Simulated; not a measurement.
Reactions of `FC(F)CC(F)F`.

Program: an electronic-structure code. Geometries: PBE0-D4/def2-TZVP. ΔE: electronic, gas phase. CCSD(T)/CBS is the MP2 limit (def2-TZVPP, def2-QZVPP) plus CCSD(T) − MP2 in def2-TZVPP, frozen cores. This one scheme is used for every species. Elements past krypton have def2 core potentials. For I outer-core shells are correlated without core-valence functions, which leaves a few kJ/mol of doubt a bond. Each species was taken in one conformer, which may not be the lowest.

**Question.** Order these by ΔE at CCSD(T)/CBS, lowest first. (Estimate.)
A. `FC(F)CC(F)F` + H–F → `FCC(F)F` + difluoromethane
B. `FC(F)CC(F)F` + HI → `FC(F)I` + `CC(F)F`
C. `FC(F)CC(F)F` + `CC(O)F` → `CC(F)OC(F)F` + `CC(F)F`

**Answer.** C (+0.1 kcal/mol), B (+7.9 kcal/mol), A (+19.5 kcal/mol).

Largest T1 diagnostic: 0.012, for `CC(F)OC(F)F`.

Wall times of runs on species here: PBE0-D4/def2-TZVP vibrational analysis (8 runs), 1.2 s to 3.9 min each. They ran on 2 to 4 threads of AMD EPYC 9R45 or Intel Xeon at 2.5 GHz (where recorded). Some shared hosts; development build.
